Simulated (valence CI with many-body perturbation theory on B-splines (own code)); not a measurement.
# Cf33+: magnetic and hyperfine properties of the levels

Computed by valence CI with perturbative core correlation (CI+MBPT): five valence electrons over a frozen Dirac-Fock core [Kr] 4d10 4f14, a basis of 9 s, 9 p, 8 d, 6 f, 3 g, 1 h functions for each j, with the one-electron correlation potential Σ1, the two-electron term Σ2, the three-electron term Σ3, Breit, model QED; selected CI, second order for the rest (own B-spline code, finite nucleus).

The last digits are not significant, and no measured levels were compared; by estimate large intervals hold to a few tenths of a per cent, small ones and those within an open d or f shell to about a per cent. The list stops below the first excitations out of the core.

A/g_I is the dipole constant over the nuclear g factor μ/I (μ in nuclear magnetons, uniformly magnetised nucleus), B/Q the quadrupole constant per barn. Both hold the static response of the core; the bare values leave it out. Large factors of s and p1/2 electrons are usually good to 5 to 10 %; those of open d and f shells near neutrality can be off by tens of per cent, and small factors of p3/2, d and f electrons come from cancelling terms and can be off by a factor of two or in sign, in half-filled shells by more. B is blank for J = 1/2, where it vanishes, and for nearly pure S terms. Energies count from the lowest level.

Levels are named by their leading jj configuration (3d3/2^4 stands for four electrons in 3d with j = 3/2), which in mixed levels can hold well under half, so a name can repeat and another be missing.

```csv
Level,E (cm⁻¹),g,A/g_I (MHz),A/g_I bare,B/Q (MHz/b),B/Q bare
(5s^2 5p1/2^2 5p3/2) J=3/2,0,1.351,40000,36500,89700,85200
(5s^2 5p1/2 5p3/2^2) J=3/2,823840,1.462,-93900,-92600,8620,8240
(5s^2 5p1/2 5p3/2^2) J=5/2,853390,1.197,176000,168000,54.8,83.7
(5s^2 5p1/2 5p3/2^2) J=1/2,891820,0.661,717000,690000,,
(5s^2 5p1/2^2 5d3/2) J=3/2,994090,0.788,19600,18700,15300,13600
(5s^2 5p1/2^2 5d5/2) J=5/2,1182600,1.209,13100,12400,7870,6220
(5s 5p1/2^2 5p3/2^2) J=5/2,1470100,1.470,423000,405000,24900,23800
(5s 5p1/2^2 5p3/2^2) J=1/2,1551300,2.066,1960000,1890000,,
(5s 5p1/2^2 5p3/2^2) J=3/2,1559000,1.184,-334000,-323000,-17000,-16300
(5s^2 5p3/2^3) J=3/2,1721500,1.315,41600,38400,-98800,-94000
```

Timing: the run behind this took 3.5 min of wall time on one thread of Intel Xeon Platinum 8375C (Ice Lake). The host was shared with other jobs.
